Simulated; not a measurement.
All-electron atom: Yb4+ in [Xe] 4f12.

Calculated with a radial shooting solver on a logarithmic mesh with Libxc functionals: scalar-relativistic Kohn-Sham, PBE, spin-unpolarised, spherical densities, finite nucleus; Fermi nuclear charge, rms radius 5.3108 fm.

Energy parts (hartree):
total: -14054.7688
kinetic: 15313.1409
electron-nucleus: -34461.1767
Hartree: 5384.0655
exchange-correlation: -290.7986

Orbitals (lengths in bohr, moments of r in powers of bohr; r(90%) holds 90 % of the orbital's charge):
| orbital | occ. | eigenvalue (hartree) | <1/r> | r(90%) | <r^2> |
|---|---|---|---|---|---|
| 1s | 2 | -2252.082 | 80.61 | 0.0357 | 0.0005300 |
| 2s | 2 | -383.3002 | 18.80 | 0.129 | 0.008212 |
| 2p | 6 | -338.1093 | 17.26 | 0.121 | 0.006715 |
| 3s | 2 | -88.04657 | 6.945 | 0.318 | 0.05370 |
| 3p | 6 | -74.41933 | 6.465 | 0.323 | 0.05421 |
| 3d | 10 | -57.81150 | 6.122 | 0.305 | 0.04511 |
| 4s | 2 | -18.99442 | 2.940 | 0.699 | 0.2678 |
| 4p | 6 | -14.50980 | 2.686 | 0.751 | 0.3038 |
| 4d | 10 | -8.60106 | 2.380 | 0.835 | 0.3592 |
| 5s | 2 | -3.80416 | 1.143 | 1.67 | 1.515 |
| 5p | 6 | -2.70505 | 0.9725 | 1.95 | 2.030 |
| 4f | 12 | -2.10056 | 1.844 | 1.17 | 0.6182 |

The highest occupied level is 4f at -57.159 eV. The density falls to 0.001 e/bohr^3 at r = 2.93 bohr. Summed over all electrons, <r^2> = 29.52 bohr^2, which gives a Langevin (diamagnetic) susceptibility term of -23.4 x 10^-6 cm^3/mol. The electron density at the nucleus is 1.085e+06 e/bohr^3 (large components only).

The calculation behind this took 0.14 s on one thread (processor not recorded).
